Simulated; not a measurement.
Program: an electronic-structure code. Geometries: PBE0-D4/def2-TZVP. ΔE: electronic, gas phase. CBS: MP2 limit from def2 TZ/QZ plus the TZ coupled-cluster correction, frozen cores. This one scheme is used for every species. DFT in def2-TZVPP. Each species was taken in one conformer, which may not be the lowest.

Consider the formal exchange of groups at the Al–O bond: `[CH3][Al]([Cl])[O][SiH3]` + `C[SiH3]` → `C[SiH2][Al]([CH3])[Cl]` + silanol.

| species | ωB97M-V energy (Eh) |
| --- | --- |
| `[CH3][Al]([Cl])[O][SiH3]` | -1109.21770 |
| `C[SiH3]` | -331.16718 |
| `C[SiH2][Al]([CH3])[Cl]` | -1073.17770 |
| `O[SiH3]` | -367.14241 |

Question: Work out ΔE.

Answer: ΔE = (-1073.17770) + (-367.14241) − (-1109.21770) − (-331.16718) = 0.06477 Eh = +170.1 kJ/mol. CCSD(T)/CBS gives +166.3 kJ/mol.

Largest T1 diagnostic among the species: 0.011.

In def2-TZVPP, CCSD(T) changes the Hartree–Fock value by −22.0 kJ/mol (the triples alone add −3.5 kJ/mol) and MP2 changes it by −14.4 kJ/mol. From PBE to PBE0 (25 % exact exchange), in def2-TZVPP and without D4, ΔE moves by +7.9 kJ/mol.

Wall times of runs on species here (6 to 13 atoms): PBE0-D4/def2-TZVPP single point (4 runs), 0.7 to 4.2 s each; CCSD(T)/def2-TZVPP single point (4 runs), 3.9 s to 1.8 min each. They ran on 2 to 4 threads of AMD EPYC 9R45 or Arm Neoverse V2 (where recorded). Some hosts were shared, and the program was a development build.
